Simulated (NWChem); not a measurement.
|  | SMILES | formula | geometry optimised at |
|---|---|---|---|
| A | S[TeH] | H2TeS | PBE0/def2-SVP |
| B | [Cl][Bi]([OH])[Cl] | BiHOCl2 | PBE0/def2-SVP |
| C | [Te]([SiH3])[SiH3] | Si2H6Te | PBE0/def2-SVP |
| D | [Ag](<-[OH2])[F] | AgH2OF | PBE0/def2-SVP |

Q: Rank by vertical ionisation energy (ΔSCF), lowest first, as NWChem gives it at M06-2X/def2-SVP; def2 core potentials past Kr. Flexible species stand in one conformer each, which need not be the lowest.

A: C (8.32 eV), A (8.76 eV), D (9.70 eV), B (10.87 eV)
